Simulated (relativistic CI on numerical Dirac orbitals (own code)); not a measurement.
# Radial parameters of Fm³³⁺

Computed by Dirac-Coulomb-Breit CI, separate exchange-only KLI orbitals for each configuration, model QED (radiative potential, 1s self-energy scaled to tabulated hydrogen-like ionisation energies), unscaled Slater integrals (own radial code, finite nucleus).

Slater integrals F^k, G^k are unscaled and averaged over j, outside the closed core [Kr] 4d10; ζ comes from projecting the Hamiltonian with its Breit term on Σ l·s of the shell.

- 4f¹⁴5s²5p⁵: ζ(5p) = 641510 cm⁻¹; <r>(5p) = 0.5799, <r^2>(5p) = 0.3766 (bohr units).
- 4f¹⁴5s²5p⁴5d: F^2(5p,5p) = 180160, ζ(5p) = 642660, F^2(5p,5d) = 170510, G^1(5p,5d) = 211320, G^3(5p,5d) = 135330, ζ(5d) = 67593 cm⁻¹; <r>(5p) = 0.5796, <r^2>(5p) = 0.3763, <r>(5d) = 0.6269, <r^2>(5d) = 0.4418 (bohr units).
- 4f¹⁴5s5p⁵5d: G^1(5s,5p) = 229170, ζ(5p) = 640810, G^2(5s,5d) = 156840, F^2(5p,5d) = 170560, G^1(5p,5d) = 211390, G^3(5p,5d) = 135370, ζ(5d) = 67541 cm⁻¹; <r>(5s) = 0.533, <r^2>(5s) = 0.3169, <r>(5p) = 0.5794, <r^2>(5p) = 0.376, <r>(5d) = 0.6267, <r^2>(5d) = 0.4415 (bohr units).

Averages of the first 10 configurations, taken without configuration mixing, which lowers the lowest level and can move excited configurations by several eV; other configurations of the list can lie among them:

```
Configuration  Parity  States  Average energy above the lowest level (eV)
   4f¹⁴5s²5p⁵     odd       6                                        40.5
    4f¹⁴5s5p⁶    even       2                                       213.9
 4f¹⁴5s²5p⁴5d    even     150                                       222.9
  4f¹⁴5s5p⁵5d     odd     120                                       392.9
 4f¹⁴5s²5p⁴5f     odd     210                                       397.1
 4f¹⁴5s²5p⁴5g    even     270                                       550.3
  4f¹⁴5s5p⁵5f    even     168                                       567.6
   4f¹³5s²5p⁶     odd      14                                       414.6
    4f¹⁴5p⁶5d    even      10                                       571.1
 4f¹⁴5s²5p⁴6s    even      30                                       437.7
```

Time and hardware: the calculation behind this took 2.2 s of wall time on one thread of Intel Xeon Platinum 8488C (Sapphire Rapids). The host was shared with other jobs, which can slow a run.
